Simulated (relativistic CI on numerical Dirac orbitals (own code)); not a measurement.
# Bh I: computed level list

Calculated at this level of theory: Dirac-Coulomb-Breit CI, KLI orbitals optimised for each configuration, model QED, valence Slater integrals scaled by 0.85, P86 correlation energy added to each configuration (own radial code, finite nucleus).

Configurations in the expansion (outside the closed core [Rn] 5f14): 6d5 7s2, 6d6 7s, 6d7, 6d5 7s 7p, 6d4 7s2 7p, 6d5 7s 7d, 6d4 7s2 8s, 6d6 7p, 6d4 7s2 8p, 6d4 7s2 7d, 6d4 7s2 9s, 6d4 7s2 6f, 6d4 7s2 9p. Double excitations out of closed p, d and f shells are left out; levels of such configurations are missing from the list, as are those of other unlisted configurations, and high levels can miss mixing partners.

The lowest level is 6d5 7s2 6S_5/2, with 65 % of that term; Hund's rules for 6d5 7s2 give 6S with J = 5/2, in agreement.

```
No.      Configuration  Term     J  E (cm⁻¹)   %  Next component (%)  Lifetime (s)
  1            6d5 7s2    6S   5/2       0.0  65               23 4P              
  2         6d4(3P) 7p   4D°   1/2    7155.4  28              24 6F°              
  3            6d5 7s2    2F   5/2    8756.2  20               18 4G      1.00e-01
  4         6d4(5D) 7p   4P°   1/2   10877.8  30              25 6F°      5.42e-01
  5            6d5 7s2    4P   3/2   12330.8  39               36 4D              
  6         6d4(5D) 7p   6F°   3/2   12766.9  60              21 4D°              
  7  6d5(6S) 7s<7S> 7p   8P°   5/2   12787.2  71              14 6P°      2.01e-05
  8            6d5 7s2    4G   7/2   13606.5  47               19 2F      2.30e-01
  9            6d5 7s2    4G   5/2   14472.0  39               22 4D      3.27e-02
 10            6d5 7s2    4P   1/2   14620.5  57               20 4D              
 11            6d5 7s2    4G  11/2   15440.5  66               22 2H              
 12  6d5(6S) 7s<7S> 7p   8P°   7/2   15547.3  39              24 6P°              
 13         6d4(5D) 7p   6D°   3/2   15610.5  40              29 4P°      3.77e-06
 14         6d4(5D) 7p   6F°   5/2   15723.7  48              12 4F°              
 15            6d5 7s2    4G   9/2   16080.5  67               12 4F      3.04e+00
 16         6d4(5D) 7p   6F°   7/2   18019.5  31              20 4F°              
 17            6d5 7s2    4D   7/2   18368.7  38               16 4F              
 18            6d5 7s2    2D   5/2   19591.9  24               22 4D              
 19         6d4(5D) 7p   4F°   9/2   19704.2  25              14 2G°              
 20         6d6(5D) 7s    6D   9/2   20188.6  68               15 4F              
 21            6d5 7s2    2F   7/2   20626.8  29               19 4G              
 22         6d4(5D) 7p   6D°   5/2   20894.7  27              12 6P°      3.39e-07
 23            6d5 7s2    4D   1/2   21337.2  69               14 4P              
 24         6d4(1S) 7p   2P°   1/2   21913.1  30              25 6F°              
 25            6d5 7s2    4P   3/2   22052.8  38               22 4D              
 26            6d5 7s2    2D   3/2   22579.7  49               22 4D              
 27         6d4(3G) 7p   2F°   5/2   23073.0  10              10 4P°      9.10e-07
 28         6d4(3H) 7p   4H°   7/2   23310.5  15              14 2G°      3.82e-07
 29         6d4(5D) 7p   6P°   3/2   23482.4  24              11 4D°      8.30e-08
 30            6d5 7s2    2G   9/2   23536.5  39        18 6d6 7s 6D              
 31            6d5 7s2    2I  11/2   23587.0  64               20 4G      7.06e-03
 32         6d6(5D) 7s    6D   5/2   23660.9  19       16 6d5 7s2 2D              
 33         6d6(5D) 7s    6D   7/2   24483.1  86                7 4F              
 34  6d5(6S) 7s<7S> 7p   8P°   7/2   24532.3  22   12 6d4 7s2 7p 6P°      2.13e-07
 35         6d4(3H) 7p   4I°   9/2   25628.3  23              15 4H°              
 36         6d4(3F) 7p   4G°   5/2   25730.1  17              14 2F°              
 37         6d4(3F) 7p   2D°   3/2   25748.1  16              14 6P°      2.29e-07
 38         6d6(5D) 7s    6D   5/2   26224.4  39       24 6d5 7s2 2F              
 39  6d5(6S) 7s<7S> 7p   8P°   9/2   26741.9  81              13 6D°              
 40            6d5 7s2    2I  13/2   26769.3  99         1 6d6 7s 2I      6.03e-01
 41         6d4(3D) 7p   4F°   3/2   27225.2  28              21 4D°      1.36e-06
 42         6d6(5D) 7s    6D   3/2   27353.7  59       15 6d5 7s2 4F              
 43         6d4(5D) 7p   6P°   5/2   27432.4  17    14 6d5 7s 7p 6P°      6.13e-07
 44         6d4(5D) 7p   6D°   1/2   27643.2  27              19 4P°      2.79e-06
 45            6d5 7s2    4P   5/2   27824.8  22        19 6d6 7s 6D
```

Energies count from the lowest computed level; ° marks odd parity; lifetimes are radiative, by E1, M1, E2 decay to levels of this space only; some are left blank where a channel outside the calculation adds to the decay or the decay crosses a small, uncertain gap. Percentages are summed over parent terms; the parents shown are those of the largest component, closed shells are left out there, and <> holds an intermediate term.

The mean weight of the leading LS term, summed over parents, in these 45 levels is 41 %, and that of the leading jj configuration (from the same eigenvectors) 52 %, so jj coupling describes them better and the LS labels are nominal.

For a near-neutral ion this model can misplace configurations by up to about 10,000 cm⁻¹ (more where the count of f electrons changes) and terms by 10 to 25 % of their spread. Rates follow the energies as ν³ (E1, M1) or ν⁵ (E2), so they and the lifetimes can be off by large factors. The fine structure of a lone outer electron comes out too small, for d and f at times inverted, and misplaced configurations move strength between like terms.

LS names give the leading component of a level, which can be under half, so a name can repeat, a term be missing and a line seem to break the LS rules.

Run time: the run behind this took 4.3 s of wall time on one thread of Intel Xeon Platinum 8375C (Ice Lake). The host was shared with other jobs.
